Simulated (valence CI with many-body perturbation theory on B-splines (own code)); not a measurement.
## Questions on Db33+

Computed by configuration interaction combined with many-body perturbation theory (CI+MBPT): four valence electrons over a frozen Dirac-Fock core [Xe] 4f14, a basis of 7 s, 7 p, 8 d, 6 f, 4 g, 1 h functions for each j, with the one-electron correlation potential Σ1, the two-electron term Σ2, the three-electron term Σ3, Breit, model QED; selected CI, second order for the rest, scaled by the run's own slope (own B-spline code, finite nucleus).

The last digits are not significant, and no measured levels were compared; by estimate large intervals hold to a few tenths of a per cent, small ones and those within an open d or f shell to about a per cent. Only levels of the ground parity were solved; by the run's estimate the other parity begins above the list, which can be wrong where configurations are misplaced.

Levels are named by their leading jj configuration (3d3/2^4 stands for four electrons in 3d with j = 3/2), which in mixed levels can hold well under half, so a name can repeat and another be missing.

Rates and lifetimes use the calculated energies. Strong lines usually hold to 10 to 20 %, long lifetimes can be off by a factor of two.

What is the ground level?

(5d3/2^4) J=0, composition 61 % 5d4 3P + 24 % 5d4 5D + 15 % 5d4 1S.

Name the longest-lived excited levels whose lifetime is computed, and their main decay.

(5d3/2^3 5d5/2) J=3 at 233880 cm⁻¹ lives 54.4 ms, mostly by M1 to (5d3/2^3 5d5/2) J=4. The lifetime of (5d3/2^3 5d5/2) J=4 is too uncertain to give, and may be longer.

How well does LS coupling describe the low levels?

Among the lowest 20 levels the leading LS term, summed over configurations, holds 49 % on average. For single configurations the figures are 49 % in LS and 98 % in jj coupling. Terms mix most in the J = 4 level at 221280 cm⁻¹, where the leading one holds 28 %.

What is the ionisation energy?

1089.9 eV; NIST lists 1089 ± 5 eV (theoretical).

Time and hardware: the run behind this took 65 s on one thread of Arm Neoverse V2. The host was shared, so the time is rough.
